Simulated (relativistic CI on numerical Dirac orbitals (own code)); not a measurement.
**Inner-shell lines of Sg LXXVI**

Method of calculation: Dirac-Coulomb-Breit CI, KLI orbitals optimised for each configuration, a model potential for QED, valence Slater integrals scaled by 0.85 (own radial code, finite nucleus).

Configurations in the expansion (outside the closed core 1s2 2s2 3s2 3p6 3d10): 2p6.4s2.4p, 2p5.4s2.4p.4d, 2p5.4s2.4p.5s, 2p5.4s2.4p.5d, 2p6.4s.4p2, 2p5.4s.4p2.5s. Levels of other configurations are missing.

The table holds the strongest lines. The upper levels have an inner-shell vacancy. Auger decay, open to those above the ionisation limit, is not computed, and radiative decays to configurations outside the model are missing too. Absolute energies can be off by a few tenths of a per cent, and at this charge the scaling can make term splittings too narrow, so close lines can change order. LS names give the leading component, which can be well under half, for lower levels too. Brackets number the levels in order of energy.

| λ (Å) | Upper | Lower | A (s⁻¹) | gA (s⁻¹) |
| --- | --- | --- | --- | --- |
| 0.526703 | 2p5.4s2.4p.4d 4D_3/2 [13] | 2p6.4s2.4p 2P°_1/2 [1] | 1.91e+14 | 7.64e+14 |
| 0.52619 | 2p5.4s2.4p.4d 2D_3/2 [32] | 2p6.4s2.4p 2P°_3/2 [3] | 1.67e+14 | 6.67e+14 |
| 0.523406 | 2p5.4s2.4p.4d 2D_5/2 [41] | 2p6.4s2.4p 2P°_3/2 [3] | 2.82e+14 | 1.69e+15 |
| 0.523263 | 2p5.4s2.4p.4d 2P_3/2 [43] | 2p6.4s2.4p 2P°_3/2 [3] | 3.60e+14 | 1.44e+15 |
| 0.523153 | 2p5.4s2.4p.4d 2P_1/2 [44] | 2p6.4s2.4p 2P°_3/2 [3] | 7.24e+14 | 1.45e+15 |
| 0.523148 | 2p5.4s2.4p.4d 2P_1/2 [24] | 2p6.4s2.4p 2P°_1/2 [1] | 3.08e+15 | 6.17e+15 |
| 0.523069 | 2p5.4s2.4p.4d 2D_3/2 [25] | 2p6.4s2.4p 2P°_1/2 [1] | 3.03e+15 | 1.21e+16 |
| 0.523066 | 2p5.4s2.4p.4d 2D_5/2 [46] | 2p6.4s2.4p 2P°_3/2 [3] | 2.23e+15 | 1.34e+16 |
| 0.52281 | 2p5.4s2.4p.4d 2P_3/2 [48] | 2p6.4s2.4p 2P°_3/2 [3] | 3.52e+14 | 1.41e+15 |
| 0.522808 | 2p5.4s2.4p.4d 2D_5/2 [49] | 2p6.4s2.4p 2P°_3/2 [3] | 5.94e+14 | 3.57e+15 |
| 0.522778 | 2p5.4s2.4p.4d 2P_3/2 [50] | 2p6.4s2.4p 2P°_3/2 [3] | 2.31e+15 | 9.24e+15 |
| 0.52273 | 2p5.4s2.4p.4d 2S_1/2 [51] | 2p6.4s2.4p 2P°_3/2 [3] | 2.37e+15 | 4.74e+15 |
| 0.49318 | 2p5.4s.4p2.5s 4D°_7/2 [91] | 2p6.4s.4p2 2D_5/2 [5] | 8.08e+13 | 6.46e+14 |
| 0.493078 | 2p5.4s2.4p.5s 2D_5/2 [79] | 2p6.4s2.4p 2P°_3/2 [3] | 1.10e+14 | 6.58e+14 |
| 0.481256 | 2p5.4s2.4p.5d 2P_1/2 [74] | 2p6.4s2.4p 2P°_1/2 [1] | 1.44e+15 | 2.88e+15 |
| 0.481234 | 2p5.4s2.4p.5d 2D_3/2 [75] | 2p6.4s2.4p 2P°_1/2 [1] | 1.43e+15 | 5.70e+15 |
| 0.481073 | 2p5.4s2.4p.5d 2D_5/2 [127] | 2p6.4s2.4p 2P°_3/2 [3] | 6.92e+14 | 4.15e+15 |
| 0.481045 | 2p5.4s2.4p.5d 2P_3/2 [131] | 2p6.4s2.4p 2P°_3/2 [3] | 1.18e+15 | 4.72e+15 |
| 0.480999 | 2p5.4s2.4p.5d 2S_1/2 [132] | 2p6.4s2.4p 2P°_3/2 [3] | 1.32e+15 | 2.64e+15 |
| 0.480991 | 2p5.4s2.4p.5d 2D_5/2 [133] | 2p6.4s2.4p 2P°_3/2 [3] | 4.62e+14 | 2.77e+15 |
| 0.480986 | 2p5.4s2.4p.5d 2P_3/2 [134] | 2p6.4s2.4p 2P°_3/2 [3] | 2.42e+14 | 9.70e+14 |
| 0.480636 | 2p5.4s2.4p.5d 2D_5/2 [135] | 2p6.4s2.4p 2P°_3/2 [3] | 2.82e+14 | 1.69e+15 |
| 0.394091 | 2p5.4s2.4p.4d 2D_3/2 [156] | 2p6.4s2.4p 2P°_1/2 [1] | 2.26e+15 | 9.06e+15 |
| 0.393936 | 2p5.4s2.4p.4d 4D_3/2 [164] | 2p6.4s2.4p 2P°_3/2 [3] | 6.14e+14 | 2.46e+15 |
| 0.393891 | 2p5.4s2.4p.4d 2P_1/2 [157] | 2p6.4s2.4p 2P°_1/2 [1] | 2.40e+15 | 4.79e+15 |
| 0.393865 | 2p5.4s2.4p.4d 4D_3/2 [167] | 2p6.4s2.4p 2P°_3/2 [3] | 1.79e+15 | 7.15e+15 |
| 0.39383 | 2p5.4s2.4p.4d 4P_1/2 [168] | 2p6.4s2.4p 2P°_3/2 [3] | 2.33e+15 | 4.66e+15 |
| 0.39382 | 2p5.4s2.4p.4d 2D_5/2 [169] | 2p6.4s2.4p 2P°_3/2 [3] | 2.28e+15 | 1.37e+16 |
| 0.368977 | 2p5.4s2.4p.5d 2D_3/2 [185] | 2p6.4s2.4p 2P°_1/2 [1] | 7.13e+14 | 2.85e+15 |
| 0.368952 | 2p5.4s2.4p.5d 2P_1/2 [186] | 2p6.4s2.4p 2P°_1/2 [1] | 1.16e+15 | 2.32e+15 |
| 0.368818 | 2p5.4s2.4p.5d 4D_3/2 [212] | 2p6.4s2.4p 2P°_3/2 [3] | 3.50e+14 | 1.40e+15 |
| 0.368791 | 2p5.4s2.4p.5d 2D_3/2 [214] | 2p6.4s2.4p 2P°_3/2 [3] | 8.02e+14 | 3.21e+15 |
| 0.368766 | 2p5.4s2.4p.5d 2D_5/2 [216] | 2p6.4s2.4p 2P°_3/2 [3] | 1.08e+15 | 6.47e+15 |
| 0.368756 | 2p5.4s2.4p.5d 4D_1/2 [217] | 2p6.4s2.4p 2P°_3/2 [3] | 9.28e+14 | 1.86e+15 |
| 0.368727 | 2p5.4s2.4p.5d 2D_3/2 [187] | 2p6.4s2.4p 2P°_1/2 [1] | 4.36e+14 | 1.74e+15 |

Run time: the calculation behind this took 1 s of wall time on one thread (processor not recorded).
